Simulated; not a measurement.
At L, 36 electrons, occupied as [Kr]. All-electron calculation, non-relativistic Kohn-Sham, LB94 model potential, spin-polarised, spherical densities, point nucleus; relativity is left out, which matters for an element this heavy. Program: a radial shooting solver on a logarithmic mesh with Libxc functionals.

Unscreened Slater integrals over Kohn-Sham orbitals (cm^-1). They are taken over the spin-up orbitals. Empty in this configuration: 4d.

\begin{tabular}{lr}
integral & value \\ \hline
F0(4p,4p) & 554020 \\
F2(4p,4p) & 288720 \\
F0(4p,4s) & 549770 \\
G1(4p,4s) & 368680 \\
F0(4p,3d) & 703850 \\
F2(4p,3d) & 201270 \\
G1(4p,3d) & 64753 \\
G3(4p,3d) & 65505 \\
F0(4p,3p) & 686660 \\
F2(4p,3p) & 220530 \\
G0(4p,3p) & 58284 \\
G2(4p,3p) & 70768 \\
F0(4p,4d) & 564640 \\
F2(4p,4d) & 287720 \\
G1(4p,4d) & 345960 \\
G3(4p,4d) & 224830 \\
F0(4s,4s) & 546060 \\
F0(4s,3d) & 691600 \\
G2(4s,3d) & 60900 \\
F0(4s,3p) & 675510 \\
G1(4s,3p) & 68558 \\
F0(4s,4d) & 560010 \\
G2(4s,4d) & 262560 \\
F0(3d,3d) & 1310700 \\
F2(3d,3d) & 675730 \\
F4(3d,3d) & 436610 \\
F0(3d,3p) & 1196900 \\
F2(3d,3p) & 572110 \\
G1(3d,3p) & 598070 \\
G3(3d,3p) & 402670 \\
F0(3d,4d) & 737280 \\
F2(3d,4d) & 225210 \\
F4(3d,4d) & 114430 \\
G0(3d,4d) & 70016 \\
G2(3d,4d) & 90925 \\
G4(3d,4d) & 72357 \\
F0(3p,3p) & 1129800 \\
F2(3p,3p) & 570680 \\
F0(3p,4d) & 712390 \\
F2(3p,4d) & 231570 \\
G1(3p,4d) & 60317 \\
G3(3p,4d) & 61159 \\
F0(4d,4d) & 578460 \\
F2(4d,4d) & 294480 \\
F4(4d,4d) & 201060 \\
\end{tabular}

Timing: the calculation behind this took 0.26 s of wall time on one thread (processor not recorded).
